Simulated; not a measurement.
A set of 12 reactions (substitution), with CCSD(T)/CBS values in kJ/mol:

```json
{"reaction": "`FC([SiH3])[SeH]` + HCl → `FC([SiH3])Cl` + H₂Se", "ΔE": "22.9"}
{"reaction": "`C#CNC` + `OCF` → `C#COCF` + CH₃NH₂", "ΔE": "64.4"}
{"reaction": "`CBCC#CC` + H–F → `CBCF` + `C#CC`", "ΔE": "78.4"}
{"reaction": "`CS[SiH](C)S` + `FCS` → `CSCF` + `C[SiH](S)S`", "ΔE": "-9.8"}
{"reaction": "`C/C=N\\[SiH2]Cl` + `C[NH][GeH3]` → `C[N](C)[GeH3]` + `C=N[SiH2]Cl`", "ΔE": "45.2"}
{"reaction": "`C=C=C(C)C` + `C[O][SnH]([OH])[Cl]` → `C[O][SnH]([Cl])[O]C` + `C=C=CC`", "ΔE": "68.7"}
{"reaction": "`CC/C=C\\CC` + `N=C1O[SiH]1O` → `CO[SiH]1OC1=N` + `C/C=C\\CC`", "ΔE": "52.7"}
{"reaction": "`C[B]([GaH2])CO` + `CNC` → `CN(C)CO` + `C[BH][GaH2]`", "ΔE": "47.6"}
{"reaction": "`B/C=C(\\C)S` + NH₃ → `C/C(S)=C/N` + BH₃", "ΔE": "90.5"}
{"reaction": "`CO[SiH](F)OC` + `CB(S)Br` → `CSB(C)Br` + `CO[SiH](O)F`", "ΔE": "-57.3"}
{"reaction": "`C=[C](F)[InH2]` + CH₃SH → `C=C(F)SC` + `[InH3]`", "ΔE": "22.0"}
{"reaction": "`CBCC#CC` + H₂S → `CBCS` + `C#CC`", "ΔE": "11.6"}
```

Computed with an electronic-structure code on PBE0-D4/def2-TZVP structures; ΔE is electronic, products minus reactants. CBS: MP2 limit from def2 TZ/QZ plus the TZ coupled-cluster correction, frozen cores. This one scheme is used for every species. Double bonds are as drawn, so ΔE can hold a change between cis and trans. DFT in def2-TZVPP. B3LYP here is the variant with VWN-RPA as its local correlation; programs differ in this. Elements past krypton have def2 core potentials. For Br, Ga, Ge, In, Se, Sn outer-core shells are correlated without core-valence functions, which leaves a few kJ/mol of doubt a bond. Scalar relativity is left out up to krypton. One conformer a species, not always the lowest. Close contacts that the SMILES don't draw, and that count in the energies: O···Ga 2.33 Å in `C[B]([GaH2])CO`; S···B 2.15 Å in `CBCS`.

Give the mean, mean absolute and largest difference (level minus CCSD(T)/CBS, kJ/mol) for: PBE-D4, r2SCAN-D4, PBE0-D4, B3LYP-D4, PBE, PBE0, MP2/def2-TZVPP, CCSD/def2-TZVPP, CCSD(T)/def2-TZVPP, HF/def2-QZVPP, MP2/def2-QZVPP, SCS-MP2/def2-QZVPP, HF/CBS(def2), MP2/CBS(def2). (Estimate.)

The program gave:
```tsv
level	mean	mean absolute	largest
PBE-D4	-0.7	3.2	-13.9
r2SCAN-D4	-0.7	4.2	-14.2
PBE0-D4	-0.3	3.2	-13.1
B3LYP-D4	-2.0	5.6	-13.2
PBE	-1.4	4.0	-11.3
PBE0	-1.0	3.6	-10.9
MP2/def2-TZVPP	2.0	3.6	15.6
CCSD/def2-TZVPP	-1.0	3.2	-8.4
CCSD(T)/def2-TZVPP	-0.6	1.7	4.5
HF/def2-QZVPP	-5.8	12.9	-39.4
MP2/def2-QZVPP	2.4	3.8	17.1
SCS-MP2/def2-QZVPP	-0.3	1.4	-4.1
HF/CBS(def2)	-5.8	13.0	-39.3
MP2/CBS(def2)	2.7	4.4	18.1
```

The largest T1 diagnostic in the set is 0.016, for `N=C1O[SiH]1O` (customary mark 0.02).

CCSD(T)/CBS is a level of theory with its own doubt, and the functionals carry their triple-zeta basis error, so these figures describe this set and don't rank the functionals.

Wall times of runs on species here (2 to 18 atoms): PBE-D4/def2-TZVPP single point (46 runs), 0.2 to 7.5 s each on 2 to 4 threads, plus one NVIDIA H100 GPU for 4 of the runs; B3LYP-D4/def2-TZVPP single point (46 runs), 0.25 to 11 s each on 2 to 4 threads, plus one NVIDIA H100 GPU for 4 of the runs; MP2/def2-QZVPP single point (35 runs), 3.7 to 48 s each on 2 to 4 threads, plus one NVIDIA H100 GPU for 5 of the runs; PBE0-D4/def2-TZVP vibrational analysis (36 runs), 1.2 s to 5 min each on 2 to 4 threads, plus one NVIDIA H100 GPU for 2 of the runs. They ran on various AMD EPYC, Arm Neoverse and Intel Xeon processors (where recorded). Some hosts and some GPUs were shared with other jobs. The program was a development build.
